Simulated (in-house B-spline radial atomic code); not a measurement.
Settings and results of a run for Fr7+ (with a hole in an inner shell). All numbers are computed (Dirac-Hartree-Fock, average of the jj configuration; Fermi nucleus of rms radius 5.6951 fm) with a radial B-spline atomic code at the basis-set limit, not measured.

In the input, a minus or plus after the letter marks the j = l - 1/2 or j = l + 1/2 subshell.

Command:
```bash
python run_scf.py task.json out
```
Settings (nuclear radius in fm, mass in u):
```
Z                87
configuration    1s2 2s2 2p6 3s2 3p6 3d10 4s2 4p6 4d10 4f-5 4f+8 5s2 5p6 5d10 6s1 6p2
hamiltonian      dirac
method           hf
spin_polarised   False
nucleus          fermi
rms_radius       5.6951
atomic_mass      223.01973
speed_of_light   137.035999084
```

Output (hartree, bohr):
```
 radial grid: 68 intervals, B-splines of order 8, outer radius 24.9351 bohr

 iter        energy (Eh)    residual
    1      -24273.060902    1.32e+00
    2      -24284.668814    4.07e-01
    3      -24286.818674    1.12e-01
    4      -24286.959946    3.78e-02
    5      -24286.976792    9.77e-03
    6      -24286.978169    3.09e-03
    7      -24286.978304    1.84e-04
    8      -24286.978304    2.11e-05
    9      -24286.978304    1.03e-06
   10      -24286.978304    6.73e-08

 total energy                    -24286.97830
 kinetic                           28904.2069
 electron-nucleus                 -61666.5942
 electron-electron                  8475.4089

 first-order corrections (not in the total)
   Gaunt                            34.2826
   retardation                      -3.6303
   frequency dependence             -0.7602
   self-energy                      26.7278
   Uehling                          -6.1383
   Wichmann-Kroll                    0.3055
   recoil                            0.0349

 orbital      occ     eigenvalue          <r>       <r^2>       <1/r>       <r^4>     <1/r^3>       r_max    small
 1s1/2      2.000     -3746.5934     0.014802 0.000305667     111.259 2.62778e-07           -    0.008956  1.12e-01
 2s1/2      2.000      -694.6701    0.0614594  0.00454254     27.8204 3.66445e-05           -     0.05274  2.61e-02
 2p1/2      2.000      -667.6485    0.0501823  0.00317376     27.7299 2.14059e-05           -     0.03822  2.62e-02
 2p3/2      4.000      -560.6136    0.0597005  0.00434331     21.3522 3.71096e-05       28806     0.04648  2.26e-02
 3s1/2      2.000      -177.4478     0.159626   0.0293123     10.1856  0.00130487           -      0.1484  8.90e-03
 3p1/2      2.000      -165.2316     0.150592   0.0265417     10.0823  0.00112318           -       0.138  8.83e-03
 3p3/2      4.000      -140.6938     0.167751    0.032719     8.41114  0.00168133     7002.58      0.1545  7.81e-03
 3d3/2      4.000      -121.1219     0.145354   0.0247983     8.29498  0.00108628     1231.92      0.1195  7.66e-03
 3d5/2      6.000      -116.1114     0.150563   0.0264838     7.93612  0.00122495     978.599       0.124  7.39e-03
 4s1/2      2.000       -47.5424     0.348811    0.137368     4.34854   0.0270476           -      0.3316  3.14e-03
 4p1/2      2.000       -42.0683     0.348526    0.138222     4.23779   0.0280302           -      0.3285  3.05e-03
 4p3/2      4.000       -35.7742     0.381893    0.165668     3.68596   0.0401453     1806.39      0.3601  2.68e-03
 4d3/2      4.000       -26.8953       0.3817     0.16791     3.49376   0.0436918     294.565      0.3496  2.47e-03
 4d5/2      6.000       -25.8131     0.391994    0.176868     3.37366   0.0483531     229.566      0.3591  2.38e-03
 4f5/2      5.000       -14.2809     0.388263    0.177243     3.07601   0.0570546     53.9573      0.3109  2.02e-03
 4f7/2      8.000       -14.0272     0.393357    0.181747     3.03111   0.0598356     50.9696      0.3151  1.98e-03
 5s1/2      2.000       -12.7659     0.746591    0.622386     1.87055       0.545           -      0.7019  9.22e-04
 5p1/2      2.000       -10.6519     0.781711    0.685221     1.76419    0.672429           -      0.7266  8.43e-04
 5p3/2      4.000        -9.2466     0.853784    0.816638     1.57067    0.953353     383.661      0.7931  7.30e-04
 5d3/2      4.000        -6.0177     0.966955     1.05819     1.35884     1.67591     51.0919      0.8696  5.69e-04
 5d5/2      6.000        -5.8140     0.993616     1.11661      1.3148     1.86317     39.1784      0.8932  5.41e-04
 6s1/2      1.000        -4.1809      1.58101     2.77265    0.837433     10.5862           -       1.494  2.54e-04
 6p1/2      0.667        -3.5121      1.72483     3.30185    0.759201     15.0849           -       1.619  2.14e-04
 6p3/2      1.333        -3.2263       1.8669     3.85929    0.689206     20.4338     78.7835        1.76  1.84e-04
```

Run time, properties included: 1.6 s on 1 thread of Arm Neoverse V1, with other jobs on the host.

For the Dirac Hamiltonian the kinetic term is c α·p + (β - 1)c².
